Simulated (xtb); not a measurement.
xtb input (GFN1-xTB):

```bash
xtb mol.xyz --gfn 1 --sp --chrg -1 --uhf 0
```
mol.xyz:
```
5

B     -0.43661856    -0.76965890    -1.10615477
H      0.34896007    -1.70157442    -1.19043560
P      0.13753784     0.31066680     0.28713562
H     -0.92010685     1.04893702     0.86718458
H      0.69117203    -0.15907006     1.54699049
```

Output:

```
-----------------------------------------------------------
     |                   =====================                   |
     |                           x T B                           |
     |                   =====================                   |
     |                         S. Grimme                         |
     |          Mulliken Center for Theoretical Chemistry        |
     |                    University of Bonn                     |
      -----------------------------------------------------------

   xtb is free software: you can redistribute it and/or modify it under
   the terms of the GNU Lesser General Public License as published by
   the Free Software Foundation, either version 3 of the License, or
   (at your option) any later version.

   xtb is distributed in the hope that it will be useful,
   but WITHOUT ANY WARRANTY; without even the implied warranty of
   MERCHANTABILITY or FITNESS FOR A PARTICULAR PURPOSE.  See the
   GNU Lesser General Public License for more details.

   Cite this work as:
   * C. Bannwarth, E. Caldeweyher, S. Ehlert, A. Hansen, P. Pracht,
     J. Seibert, S. Spicher, S. Grimme, WIREs Comput. Mol. Sci., 2020, 11,
     e01493. DOI: 10.1002/wcms.1493

   for GFN2-xTB:
   * C. Bannwarth, S. Ehlert and S. Grimme., J. Chem. Theory Comput., 2019,
     15, 1652-1671. DOI: 10.1021/acs.jctc.8b01176
   for GFN1-xTB:
   * S. Grimme, C. Bannwarth, P. Shushkov, J. Chem. Theory Comput., 2017,
     13, 1989-2009. DOI: 10.1021/acs.jctc.7b00118
   for GFN0-xTB:
   * P. Pracht, E. Caldeweyher, S. Ehlert, S. Grimme, ChemRxiv, 2019, preprint.
     DOI: 10.26434/chemrxiv.8326202.v1
   for GFN-FF:
   * S. Spicher and S. Grimme, Angew. Chem. Int. Ed., 2020, 59, 15665-15673.
     DOI: 10.1002/anie.202004239

   for ALPB and GBSA implicit solvation:
   * S. Ehlert, M. Stahn, S. Spicher, S. Grimme, J. Chem. Theory Comput.,
     2021, 17, 4250-4261. DOI: 10.1021/acs.jctc.1c00471

   for ddCOSMO and CPCM-X implicit solvation:
   * M. Stahn, S. Ehlert, S. Grimme, J. Phys. Chem. A,
     2023, XX, XXXX-XXXX. DOI: 10.1021/acs.jpca.3c04382

   for DFT-D4:
   * E. Caldeweyher, C. Bannwarth and S. Grimme, J. Chem. Phys., 2017,
     147, 034112. DOI: 10.1063/1.4993215
   * E. Caldeweyher, S. Ehlert, A. Hansen, H. Neugebauer, S. Spicher,
     C. Bannwarth and S. Grimme, J. Chem. Phys., 2019, 150, 154122.
     DOI: 10.1063/1.5090222
   * E. Caldeweyher, J.-M. Mewes, S. Ehlert and S. Grimme, Phys. Chem. Chem. Phys.
     2020, 22, 8499-8512. DOI: 10.1039/D0CP00502A

   for sTDA-xTB:
   * S. Grimme and C. Bannwarth, J. Chem. Phys., 2016, 145, 054103.
     DOI: 10.1063/1.4959605

   in the mass-spec context:
   * V. Asgeirsson, C. Bauer and S. Grimme, Chem. Sci., 2017, 8, 4879.
     DOI: 10.1039/c7sc00601b
   * J. Koopman and S. Grimme, ACS Omega 2019, 4, 12, 15120-15133.
     DOI: 10.1021/acsomega.9b02011

   for metadynamics refer to:
   * S. Grimme, J. Chem. Theory Comput., 2019, 155, 2847-2862
     DOI: 10.1021/acs.jctc.9b00143

   for SPH calculations refer to:
   * S. Spicher and S. Grimme, J. Chem. Theory Comput., 2021, 17, 1701-1714
     DOI: 10.1021/acs.jctc.0c01306

   for ONIOM refer to:
   * C. Plett, A. Katbashev, S. Ehlert, S. Grimme, M. Bursch,
     Phys. Chem. Chem. Phys., 2023, 25, 17860-17868. DOI: 10.1039/D3CP02178E

   for DIPRO refer to:
   * J. Kohn, N. Gildemeister, S. Grimme, D. Fazzi, A. Hansen,
     J. Chem. Phys., 2023, just accepted.

   for PTB refer to:
   * S. Grimme, M. Mueller, A. Hansen, J. Chem. Phys., 2023, 158, 124111.
     DOI: 10.1063/5.0137838

   with help from (in alphabetical order)
   P. Atkinson, C. Bannwarth, F. Bohle, G. Brandenburg, E. Caldeweyher
   M. Checinski, S. Dohm, S. Ehlert, S. Ehrlich, I. Gerasimov, C. Hölzer
   A. Katbashev, J. Kohn, J. Koopman, C. Lavigne, S. Lehtola, F. März, M. Müller,
   F. Musil, H. Neugebauer, J. Pisarek, C. Plett, P. Pracht, F. Pultar,
   J. Seibert, P. Shushkov, S. Spicher, M. Stahn, M. Steiner, T. Strunk,
   J. Stückrath, T. Rose, and J. Unsleber

   ID    Z sym.   atoms
    1    5 B      1
    2    1 H      2, 4, 5
    3   15 P      3

           -------------------------------------------------
          |                Calculation Setup                |
           -------------------------------------------------

           -------------------------------------------------
          |                 G F N 1 - x T B                 |
           -------------------------------------------------

        Reference                      10.1021/acs.jctc.7b00118
      * Hamiltonian:
        H0-scaling (s, p, d)           1.850000    2.250000    2.000000
        zeta-weighting                 0.000000
      * Dispersion:
        s8                             2.400000
        a1                             0.630000
        a2                             5.000000
        s9                             0.000000
      * Repulsion:
        kExp                           1.500000
        rExp                           1.000000
      * Coulomb:
        alpha                          2.000000
        third order                    atomic
        anisotropic                    false
      * Halogen bond correction:
        rad-scale                      1.300000
        damping                        0.440000

          ...................................................
          :                      SETUP                      :
          :.................................................:
          :  # basis functions                  20          :
          :  # atomic orbitals                  19          :
          :  # shells                           11          :
          :  # electrons                        12          :
          :  # halogen bonds                     0          :
          :  max. iterations                   250          :
          :  Hamiltonian                  GFN1-xTB          :
          :  restarted?                      false          :
          :  GBSA solvation                  false          :
          :  PC potential                    false          :
          :  electronic temp.          300.0000000     K    :
          :  accuracy                    1.0000000          :
          :  -> integral cutoff          0.2500000E+02      :
          :  -> integral neglect         0.1000000E-07      :
          :  -> SCF convergence          0.1000000E-05 Eh   :
          :  -> wf. convergence          0.2000000E-04 e    :
          :  Broyden damping             0.4000000          :
          :  net charge                         -1          :
          :  unpaired electrons                  0          :
          ...................................................

 iter      E             dE          RMSdq      gap      omega  full diag
   1     -5.4670193 -0.546702E+01  0.988E+00    2.07       0.0  T
   2     -5.5466700 -0.796507E-01  0.591E+00    1.85       1.0  T
   3     -5.7064273 -0.159757E+00  0.401E+00    2.04       1.0  T
   4     -5.7629932 -0.565659E-01  0.377E-01    2.04       1.0  T
   5     -5.7630318 -0.385446E-04  0.267E-01    2.04       1.0  T
   6     -5.7632293 -0.197566E-03  0.790E-02    2.04       1.0  T
   7     -5.7632398 -0.104870E-04  0.152E-02    2.05       2.9  T
   8     -5.7632405 -0.724222E-06  0.234E-03    2.05      19.1  T
   9     -5.7632406 -0.296935E-07  0.108E-03    2.05      41.5  T
  10     -5.7632406 -0.833777E-10  0.402E-04    2.05     111.4  T
  11     -5.7632406 -0.117563E-08  0.229E-05    2.05    1953.6  T
  12     -5.7632406 -0.480505E-12  0.579E-06    2.05    7730.5  T

   *** convergence criteria satisfied after 12 iterations ***

         #    Occupation            Energy/Eh            Energy/eV
      -------------------------------------------------------------
         1        2.0000           -0.4822722             -13.1233
         2        2.0000           -0.2957420              -8.0475
         3        2.0000           -0.2715612              -7.3896
         4        2.0000           -0.2141177              -5.8264
         5        2.0000           -0.1451198              -3.9489
         6        2.0000           -0.1048250              -2.8524 (HOMO)
         7                         -0.0296178              -0.8059 (LUMO)
         8                          0.0881722               2.3993
         9                          0.1223900               3.3304
        10                          0.1382300               3.7614
        11                          0.1587526               4.3199
       ...                                ...                  ...
        19                          1.4041267              38.2082
      -------------------------------------------------------------
                  HL-Gap            0.0752072 Eh            2.0465 eV
             Fermi-level           -0.0672214 Eh           -1.8292 eV

 SCC (total)                   0 d,  0 h,  0 min,  0.002 sec
 SCC setup                      ...        0 min,  0.000 sec (  2.279%)
 Dispersion                     ...        0 min,  0.000 sec (  1.213%)
 classical contributions        ...        0 min,  0.000 sec (  0.488%)
 integral evaluation            ...        0 min,  0.000 sec ( 22.581%)
 iterations                     ...        0 min,  0.001 sec ( 39.652%)
 molecular gradient             ...        0 min,  0.001 sec ( 30.836%)
 printout                       ...        0 min,  0.000 sec (  2.754%)

         :::::::::::::::::::::::::::::::::::::::::::::::::::::
         ::                     SUMMARY                     ::
         :::::::::::::::::::::::::::::::::::::::::::::::::::::
         :: total energy              -5.725382230032 Eh    ::
         :: gradient norm              0.020778031812 Eh/a0 ::
         :: HOMO-LUMO gap              2.046492481005 eV    ::
         ::.................................................::
         :: SCC energy                -5.763240579271 Eh    ::
         :: -> electrostatic           0.126035238557 Eh    ::
         :: repulsion energy           0.038919775176 Eh    ::
         :: dispersion energy         -0.001061425936 Eh    ::
         :: halogen bond corr.         0.000000000000 Eh    ::
         :: add. restraining           0.000000000000 Eh    ::
         :: total charge              -1.000000000000 e     ::
         :::::::::::::::::::::::::::::::::::::::::::::::::::::

           -------------------------------------------------
          |                Property Printout                |
           -------------------------------------------------

    * Orbital Energies and Occupations

         #    Occupation            Energy/Eh            Energy/eV
      -------------------------------------------------------------
         1        2.0000           -0.4822722             -13.1233
         2        2.0000           -0.2957420              -8.0475
         3        2.0000           -0.2715612              -7.3896
         4        2.0000           -0.2141177              -5.8264
         5        2.0000           -0.1451198              -3.9489
         6        2.0000           -0.1048250              -2.8524 (HOMO)
         7                         -0.0296178              -0.8059 (LUMO)
         8                          0.0881722               2.3993
         9                          0.1223900               3.3304
        10                          0.1382300               3.7614
        11                          0.1587526               4.3199
        12                          0.1772378               4.8229
        13                          0.2180410               5.9332
        14                          0.2630317               7.1575
        15                          0.2769450               7.5361
        16                          0.5394397              14.6789
        17                          0.6091910              16.5769
Note: The following floating-point exceptions are signalling: IEEE_DENORMAL
normal termination of xtb
       ...                                ...                  ...
        19                          1.4041267              38.2082
      -------------------------------------------------------------
                  HL-Gap            0.0752072 Eh            2.0465 eV
             Fermi-level           -0.0672214 Eh           -1.8292 eV

  Mulliken/CM5 charges         n(s)   n(p)   n(d)
     1B    -0.74831 -0.87813   1.478  2.270  0.000
     2H    -0.05239  0.04623   1.052  0.000  0.000
     3P    -0.02521 -0.15072   1.685  3.149  0.191
     4H    -0.07470  0.00790   1.075  0.000  0.000
     5H    -0.09938 -0.02527   1.099  0.000  0.000

Wiberg/Mayer (AO) data.
largest (>0.10) Wiberg bond orders for each atom

 ---------------------------------------------------------------------------
     #   Z sym  total        # sym  WBO       # sym  WBO       # sym  WBO
 ---------------------------------------------------------------------------
     1   5 B    2.721 --     3 P    1.631     2 H    0.960
     2   1 H    1.012 --     1 B    0.960
     3  15 P    3.499 --     1 B    1.631     4 H    0.931     5 H    0.898
     4   1 H    1.006 --     3 P    0.931
     5   1 H    0.999 --     3 P    0.898
 ---------------------------------------------------------------------------

Topologies differ in total number of bonds
Writing topology from bond orders to xtbtopo.mol

 dipole moment from electron density (au)
     X       Y       Z
   0.8526   0.9574   1.9735  total (Debye):    5.982

           -------------------------------------------------
          | TOTAL ENERGY               -5.725382230032 Eh   |
          | GRADIENT NORM               0.020778031812 Eh/α |
          | HOMO-LUMO GAP               2.046492481005 eV   |
           -------------------------------------------------

------------------------------------------------------------------------
------------------------------------------------------------------------
 total:
 SCF:
```
